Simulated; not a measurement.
Spin states of TiCl2, started bent 150. Each multiplicity (1, 3, 5) was relaxed separately from this start (or a copy with other small noise):

```xyz
3

Ti     0.0339     0.0252    -0.4668
Cl     2.4845    -0.0406     0.2077
Cl    -2.5184     0.0154     0.2590
```

Charge 0. Energies are electronic, without zero-point terms. Only these multiplicities were tried. The multiplicity alone is fixed; the spatial state is the one that the search reached.

Results with PBE0/def2-TZVP (unrestricted):

| state | ΔE (kcal/mol) | <S²> | point group | bonding | Hessian |
|---|---|---|---|---|---|
| broken-symmetry M_S = 0 state | 9.7 | 1.00 | C2v | same bonds, bent, 170° | very flat minimum (lowest mode 13 cm⁻¹; its symmetry is not resolved) |
| triplet | 0.0 | 2.01 | D∞h | same bonds, linear | very flat minimum (lowest mode 13 cm⁻¹) |
| quintet | 101.7 | 6.01 | D∞h | same bonds, linear | minimum |

- broken-symmetry M_S = 0 state: distances Ti1–Cl2 2.236 Å, Ti1–Cl3 2.237 Å; angles at Ti1 170°.
- triplet: distances Ti1–Cl2 2.237 Å, Ti1–Cl3 2.237 Å; angles at Ti1 180°.
- quintet: distances Ti1–Cl2 2.438 Å, Ti1–Cl3 2.439 Å; angles at Ti1 180°.

broken-symmetry M_S = 0 state: With <S²> = 1.00, this M_S = 0 solution mixes singlet and triplet and is not a pure singlet.
